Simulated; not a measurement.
Results of a calculation; reference values are marked as such.
Cn, 112 electrons, occupied as [Rn] 5f14 6d10 7s2 (a chosen configuration; the ground configuration is not known).

Code: a radial shooting solver on a logarithmic mesh with Libxc functionals. Model: Dirac Kohn-Sham, PBEsol, spin-unpolarised, spherical densities, finite nucleus; Fermi nuclear charge, rms radius 6.07 fm (estimated from 0.836 A^(1/3) + 0.57 fm).

Energy parts (eV):
part                       energy
total                 -1288331.35
kinetic                1838076.44
electron-nucleus      -3567583.87
Hartree                 460019.43
exchange-correlation    -18843.35

Orbitals (lengths in bohr, moments of r in powers of bohr; r(max) is where P^2 peaks; r(90%) holds 90 % of the orbital's charge):
orbital	occ.	eigenvalue (eV)	<r^2>	<r>	r(max)	r(90%)	small-component weight
1s1/2	2	-191276.6	0.0001411	0.009829	0.005283	0.0188	2.06e-01
2s1/2	2	-38851.22	0.002002	0.04029	0.03465	0.0652	5.08e-02
2p1/2	2	-37894.04	0.001286	0.03122	0.02256	0.0549	5.15e-02
2p3/2	4	-27059.22	0.002433	0.04461	0.03458	0.0728	3.88e-02
3s1/2	2	-10398.48	0.01325	0.1068	0.09981	0.159	1.78e-02
3p1/2	2	-9919.113	0.01154	0.09864	0.09066	0.151	1.80e-02
3p3/2	4	-7301.330	0.01751	0.1225	0.1139	0.184	1.42e-02
3d3/2	4	-6537.670	0.01281	0.1044	0.08610	0.163	1.41e-02
3d5/2	6	-6090.083	0.01432	0.1109	0.09179	0.171	1.33e-02
4s1/2	2	-2961.467	0.05961	0.2293	0.2212	0.329	6.95e-03
4p1/2	2	-2724.916	0.05771	0.2246	0.2152	0.327	6.89e-03
4p3/2	4	-1979.716	0.08180	0.2682	0.2578	0.387	5.43e-03
4d3/2	4	-1608.753	0.07762	0.2595	0.2438	0.383	5.20e-03
4d5/2	6	-1488.345	0.08446	0.2711	0.2548	0.399	4.90e-03
4f5/2	6	-1001.356	0.07234	0.2504	0.2082	0.381	4.55e-03
4f7/2	8	-965.9534	0.07534	0.2558	0.2128	0.388	4.43e-03
5s1/2	2	-762.4840	0.2307	0.4538	0.4406	0.639	2.63e-03
5p1/2	2	-656.4063	0.2390	0.4609	0.4443	0.654	2.53e-03
5p3/2	4	-443.0824	0.3356	0.5467	0.5245	0.774	1.94e-03
5d3/2	4	-287.8842	0.3791	0.5783	0.5421	0.833	1.69e-03
5d5/2	6	-257.6925	0.4134	0.6041	0.5648	0.870	1.58e-03
6s1/2	2	-134.5238	0.9653	0.9307	0.8749	1.31	7.77e-04
6p1/2	2	-96.4130	1.105	0.9937	0.9182	1.41	6.82e-04
5f5/2	6	-75.0717	0.5754	0.7032	0.6083	1.06	1.14e-03
5f7/2	8	-68.7526	0.6040	0.7203	0.6208	1.09	1.09e-03
6p3/2	4	-52.5153	1.703	1.232	1.114	1.76	4.50e-04
6d3/2	4	-10.1973	3.236	1.665	1.346	2.53	2.46e-04
7s1/2	2	-9.3712	6.857	2.456	2.077	3.62	1.06e-04
6d5/2	6	-7.0129	3.930	1.825	1.436	2.81	2.06e-04

The highest occupied level is 6d5/2 at -7.013 eV. Summed over all electrons, <r^2> = 78.45 bohr^2, which gives a Langevin (diamagnetic) susceptibility term of -62.1 x 10^-6 cm^3/mol. The electron density at the nucleus is 3.493e+07 e/bohr^3.

Cost: the calculation behind this took 0.2 s on one thread (processor not recorded).
